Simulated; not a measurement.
`OB[CH2][AlH2]` + `[OH][GaH2]` → `[AlH2][O][GaH2]` + `CBO` at 500 K and 1 bar (ligand exchange at the Al–C bond).

Program: an electronic-structure code. Geometries: PBE0-D4/def2-TZVP. ΔE: electronic, gas phase. CCSD(T)/CBS is the MP2 limit (def2-TZVPP, def2-QZVPP) plus CCSD(T) − MP2 in def2-TZVPP, frozen cores. For Ga outer-core shells are correlated without core-valence functions, which leaves a few kJ/mol of doubt a bond. Scalar relativity is left out up to krypton. Each species was taken in one conformer, which may not be the lowest.

| species | CCSD(T)/CBS energy (Eh) | H − E (kJ/mol) | S (J/(mol·K)) |
| --- | --- | --- | --- |
| `OB[CH2][AlH2]` | -383.69129 | 221.4 | 394.7 |
| `[OH][GaH2]` | -2000.92981 | 96.0 | 296.8 |
| `[AlH2][O][GaH2]` | -2243.58748 | 119.9 | 379.7 |
| `CBO` | -141.08489 | 198.4 | 313.3 |

H − E and S are ideal-gas, rigid-rotor, harmonic terms from PBE0-D4/def2-TZVP, for one conformer and one mirror image of each species. 1 Eh = 2625.50 kJ/mol, R = 8.31446 J/(mol·K).

Problem. By hand: ΔE, ΔH, ΔS and ΔG.

Solution. ΔE = (-2243.58748) + (-141.08489) − (-383.69129) − (-2000.92981) = -0.05127 Eh = -134.6 kJ/mol. Δ(H − E) = 119.9 + 198.4 − 221.4 − 96.0 = 0.9, so ΔH = -133.7 kJ/mol. ΔS = 379.7 + 313.3 − 394.7 − 296.8 = 1.5 J/(mol·K). ΔG = -133.7 − 500 × (1.5)/1000 = -134.4 kJ/mol.

Problem. By hand: the equilibrium constant, and the temperature at which ΔG would vanish if ΔH and ΔS stayed fixed.

Solution. log₁₀ K = −ΔG/(RT ln 10) = 14.0. ΔH and −TΔS have one sign here, so there is no such temperature.

The number of gas molecules stays the same, so ΔS is small and ΔH decides. A doubt of 5 kJ/mol in ΔE shifts log₁₀ K by 0.5 here. Other conformers and mirror images would add mixing entropy, several J/(mol·K) or more a flexible species. These are equilibria of isolated gas molecules and say nothing of rates. Largest T1 diagnostic: 0.015 (customary marks: 0.02 for closed shells, 0.045 for open ones).

ΔS is within the doubt of such terms, so its sign, and with it that verdict, could turn.

Wall times of runs on species here (5 to 10 atoms): PBE0-D4/def2-TZVPP single point (4 runs), 1.2 to 3.6 s each on 2 threads; CCSD(T)/def2-QZVPP single point, 4.3 s on one NVIDIA H100 GPU, with 2 threads; MP2/def2-QZVPP single point (3 runs), 9 to 27 s each on 2 threads; PBE0-D4/def2-TZVP relaxation (4 runs), 9.5 to 91 s each on 2 threads; CCSD(T)/def2-TZVPP single point (4 runs), 14 to 98 s each on 2 threads; PBE0-D4/def2-TZVP vibrational analysis (4 runs), 39 s to 2.6 min each on 2 threads. They ran on Arm Neoverse V1 or Arm Neoverse V2 (where recorded). Some hosts and some GPUs were shared, so the times are rough. The program was a development build.
